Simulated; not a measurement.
Ar12+, 6 electrons, occupied as [He] 2s1 2p3 (not the ground configuration). All-electron calculation, scalar-relativistic Kohn-Sham, PBEsol, spin-polarised, spherical densities, finite nucleus; open shells are filled with parallel spins first; Fermi nuclear charge, rms radius 3.4274 fm. Program: a radial shooting solver on a logarithmic mesh with Libxc functionals.

Unscreened Slater integrals over Kohn-Sham orbitals (cm^-1). They are taken over the spin-up orbitals.

F0(2p,2p): 608270
F2(2p,2p): 290050
F0(2p,2s): 559360
G1(2p,2s): 321600
F0(2p,1s): 827430
G1(2p,1s): 143830
F0(2s,2s): 528050
F0(2s,1s): 739830
G0(2s,1s): 70351
F0(1s,1s): 2413500

Derived for the open shells (J is the average intra-shell exchange parameter used in DFT+U). 2p: J = F2/5 = 58010 cm^-1.

Time and hardware: the run behind this needed 0.08 s (wall time) on one thread (processor not recorded).
